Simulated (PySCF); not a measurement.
`Nc1cccnc1`, C₅H₆N₂

Geometry (Å), atoms numbered from 1 in this order:
```xyz
13

N     2.144   -0.301   -0.019
C     0.795   -0.035   -0.015
C    -0.149   -1.037    0.221
C    -1.493   -0.727    0.139
C    -1.860    0.573   -0.175
N    -0.977    1.532   -0.398
C     0.304    1.241   -0.320
H     2.762    0.489    0.066
H     2.445   -1.134    0.461
H     0.179   -2.039    0.462
H    -2.243   -1.482    0.319
H    -2.899    0.863   -0.251
H     0.989    2.058   -0.509
```

Method: PySCF, quadratic response CAM-B3LYP/aug-cc-pVDZ first hyperpolarisability, Taylor convention, gas phase. Geometry: GFN2-xTB.

Question: Give the tensor of the static β(0;0,0) in the axes of these coordinates.

Answer: In au, Taylor convention; rows are the first index (the induced dipole):
```tsv
	xx	yy	zz	xy	xz	yz
x	+260.5	+12.2	+6.1	-28.1	+0.8	-2.1
y	-28.1	+1.4	+15.5	+12.2	-2.1	+3.3
z	+0.8	+3.3	-15.3	-2.1	+6.1	+15.5
```
Norm of βᵢ = ⅓ Σⱼ (βᵢⱼⱼ + βⱼᵢⱼ + βⱼⱼᵢ): 279.2 au, hyper-Rayleigh value 113.0 au.

Cost: the PySCF run behind this (13 atoms in its input) took 38 s (wall time) on one thread of Arm Neoverse V2, with a peak memory of 0.88 GiB. The host was shared with other jobs.
